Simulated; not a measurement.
Ideal-gas functions of GeH4O3 (`[OH][GeH]([OH])[OH]`) at 298.15 K and 1 bar, from a frequency run at PBE0-D4/def2-TZVP.

Molar mass 124.64 g/mol, point group C1 (symmetry number 1), electronic degeneracy 1, moments of inertia 84.369, 92.666, 142.682 u Å². Harmonic wavenumbers (cm⁻¹, unscaled): 87, 159, 239, 252, 271, 305, 693, 713, 718, 738, 755, 896, 928, 936, 2215, 3884, 3888, 3900.

Use S(trans) = R[1.5 ln M + 2.5 ln T − 1.1517]; rotational temperatures θ = 24.2544 K / I; S(rot) = R[ln(√π/σ · √(T³/θAθBθC)) + 1.5]; for each mode x = 1.438777 ν̃/T, S = R[x/(eˣ − 1) − ln(1 − e⁻ˣ)] and H = RT x/(eˣ − 1); 1 cm⁻¹ = 0.0119627 kJ/mol; R = 8.31446 J/(mol·K).

Q: By hand: the entropy, in J/(mol·K).

A: Translation 169.0. Rotation: θ = 0.2875, 0.2617, 0.17 K, giving 106.4. Vibration, mode by mode: 15.59, 10.72, 7.57, 7.18, 6.65, 5.81, 1.32, 1.22, 1.19, 1.11, 1.03, 0.59, 0.52, 0.51, 0.00, 0.00, 0.00, 0.00, in all 61.0. Electronic 0.0. Sum 336.4 J/(mol·K).

Q: By hand: H − E and G − E in kJ/mol, counted from the electronic energy.

A: Zero-point energy ½ × 21577 × 0.0119627 = 129.1; thermal vibration 10.3; translation, rotation and pV give 4 RT = 9.9. H − E = 149.3 kJ/mol, and G − E = 149.3 − 298.15 × 336.4/1000 = 49.0 kJ/mol.

Vibration gives 18 % of the entropy, 15.6 J/(mol·K) of it from the mode under 150 cm⁻¹: soft modes count most, and the harmonic formula is weakest for them. The sum counts one conformer and one mirror image; others add a mixing term.

Wall-clock times of runs on this molecule (8 atoms): PBE0-D4/def2-TZVP relaxation, 21 s; PBE0-D4/def2-TZVP vibrational analysis, 1.7 min. They ran on 2 threads (processor not recorded). The program was a development build.
